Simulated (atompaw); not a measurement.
# lanthanum: PAW (atompaw) pseudisation with PBE, scalar-relativistic reference atom.

The input file (atompaw 4.2.0.5):

```
La 57
GGA-PBE scalarrelativistic loggrid 2001 logderivrange -3 5 201
6 6 5 4 0 0
6 0 1
6 1 0
5 2 1
4 3 0
0 0 0
c
c
c
c
c
v
c
c
c
c
v
c
c
v
v
3
3.00 2.55 2.80 2.60
y
-0.2
n
y
0.15
n
y
-0.25
n
y
-0.3
n
custom rrkj gramschmidtortho sinc
4 0 vpsmatchnc
3.00
3.00
3.00
3.00
2.30
2.30
2.15
2.15
PWSCFOUT
UPFDX 0.0125d0 UPFXMIN -7.d0 UPFZMESH 57.d0
END
```

Command:

```bash
atompaw < La.input > La.log
```

The program printed (summary file):

```
[... start of the log left out ...]
         rc =    3.0002549468383508
        irc =         1512
   rc_shape =    2.5537101367227932
    rc_vloc =    2.8054152398235082
    rc_core =    2.6056732061462515
   Vloc: VPS match (norm-conservation) with l= 4;e=   0.0000E+00
   Projector type: RRKJ pseudization + Gram-Schmidt ortho.
   Sinc^2 compensation charge shape zeroed at   2.5537E+00

 Number of basis functions     8
 No.   n  nodes  l      Energy         Cp coeff         Occ
  1    6    5    0   -0.6132472E+00  0.1000000E+01  0.1000000E+01
  2  999    6    0   -0.2000000E+00  0.8413776E+00  0.0000000E+00
  3    6    4    1   -0.3968962E+00  0.1000000E+01  0.0000000E+00
  4  999    5    1    0.1500000E+00  0.7729471E+00  0.0000000E+00
  5    5    2    2   -0.6253985E+00  0.1000000E+01  0.1000000E+01
  6  999    3    2   -0.2500000E+00  0.1990193E-02  0.0000000E+00
  7    4    0    3   -0.7471966E+00  0.1000000E+01  0.0000000E+00
  8  999    1    3   -0.3000000E+00  0.3417807E+00  0.0000000E+00

 Eigenvalues of overlap operator (in the basis of projectors):
    1       -6.67188475E-01
    2       -1.14279045E-01
    3        1.30178404E-01
    4        3.98585440E+00
    5        4.92698261E+00
    6        6.21613386E+00
    7        2.24043830E+01
    8        3.97098386E+01

The overlap operator has at least one negative eigenvalue!
It might be not positive definite...
Program is stopping.
This probably means that your projectors are too similar
or that your PAW basis is incomplete.
Advice: try to change your input parameters (f.i. : reference energies).
```

The run stopped because the overlap operator built from these waves and projectors is not positive definite.

The run took about 15 s on one core of a shared server CPU.
